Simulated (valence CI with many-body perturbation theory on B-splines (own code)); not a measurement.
Sensitivity of CI+MBPT for Mt46+

Calculated by relativistic CI+MBPT: three valence electrons over a frozen Dirac-Fock core [Kr] 4d10 4f14, a basis of 6 s, 6 p, 5 d, 3 f, 1 g functions for each j, with the one-electron correlation potential Σ1 (screened to all orders), the two-electron term Σ2, the three-electron term Σ3, Breit, model QED; selected single and double excitations, second order for the rest, scaled by the run's own slope (own B-spline code, finite nucleus).

The last digits are not significant, and no measured levels were compared; by estimate large intervals hold to a few tenths of a per cent, small ones and those within an open d or f shell to about a per cent. The list stops below the first excitations out of the core. The start configuration was taken from a lighter ion of the sequence.

The reference run has the lowest level (5s^2 5p1/2) J=1/2 and an ionisation energy of 2098.97 eV. Its largest variational space holds 1667 state functions.

Levels are named by their leading jj configuration (3d3/2^4 stands for four electrons in 3d with j = 3/2), which in mixed levels can hold well under half, so a name can repeat and another be missing. Letters in brackets count levels of one name in rising energy.

Changed runs:
A. size limit of the variational space 10000 → 3000; second order for the rest on → off
B. highest l in the core sums 6 → 7
C. highest l with Σ1, explicit Σ2 and valence Breit (higher l get mean screening factors) 3 → 2; scale of Σ1 1 → 0.9
D. start configuration 5s2 5p1 → 5s2 6p1 (bad on purpose)

Excitation energies of the reference run in cm⁻¹, and shifts in cm⁻¹:

| Level | Reference | A | B | C |
| --- | --- | --- | --- | --- |
| (5s 5p1/2^2) J=1/2 | 855677 | 0 | +83 | +79 |
| (5s^2 5p3/2) J=3/2 | 1837210 | +0.2 | -57 | -864 |
| (5s 5p1/2 5p3/2) J=3/2 [a] | 2596670 | 0 | +23 | -802 |
| (5s 5p1/2 5p3/2) J=5/2 | 2657000 | +0.4 | +23 | -784 |
| (5s 5p1/2 5p3/2) J=3/2 [b] | 2729290 | +0.6 | +22 | -775 |
| (5s 5p1/2 5p3/2) J=1/2 | 2734430 | +0.6 | +25 | -775 |
| Ionisation energy (eV) | 2098.97 | -3e-05 | -0.041 | -0.36 |

Run D: It gave no result: the start configuration must fill the lowest shells above the core. The program said: "6p is not the lowest shell of its kind above the core".

Timing: 4 of the runs behind this took 33 to 54 s of wall time each, on one thread of Intel Xeon 6975P-C (Granite Rapids). The hosts were shared with other jobs, which can slow a run.
